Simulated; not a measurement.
The numbers below are computed, except where a source is named.
Species: the uranium ion U4+. Configuration: [Rn] 5f2 (the NIST ground configuration). Level of theory: scalar-relativistic Kohn-Sham, LDA (Slater exchange, Perdew-Wang correlation), spin-polarised, spherical densities, finite nucleus; open shells are filled with parallel spins first (spin-orbit coupling, left out, can overturn this in heavy ions); Fermi nuclear charge, rms radius 5.8571 fm (a radial shooting solver on a logarithmic mesh with Libxc functionals).

Radial electron density D(r) = 4 pi r^2 rho(r):

r (bohr),D(r) (e/bohr),spin D(r)
0.0008446,17.58,-0.0000155
0.001127,25.63,-0.0000224
0.001515,37.03,-0.0000318
0.00202,51.67,-0.0000435
0.002716,70.37,-0.0000575
0.003651,91.61,-0.0000720
0.00487,111.9,-0.0000839
0.006548,127.6,-0.0000919
0.008733,132.8,-0.0000995
0.01174,126.8,-0.000128
0.01566,117.7,-0.000222
0.02105,121.8,-0.000457
0.02808,148.0,-0.000864
0.03776,177.4,-0.00141
0.05036,173.3,-0.00152
0.0677,146.0,0.00274
0.0903,153.3,0.0271
0.1214,173.6,0.110
0.1632,133.1,0.273
0.2177,106.7,0.409
0.2927,125.0,0.313
0.3904,89.44,0.0384
0.5249,46.15,0.135
0.7,37.61,0.924
0.9412,23.80,1.70
1.255,13.18,1.60
1.688,7.938,0.880
2.251,2.971,0.279
3.026,0.4486,0.0443
4.036,0.02397,0.00346
5.427,0.0002996,0.0000869

D(r) has 4 maxima, at r = 0.00859, 0.0422, 0.119, 0.293 bohr, and minima at 0.0172, 0.0745, 0.209 bohr, inside which lie 1.83, 10.81, 30.14 electrons.

Cost: the run behind this took 0.47 s of wall time on one thread (processor not recorded).
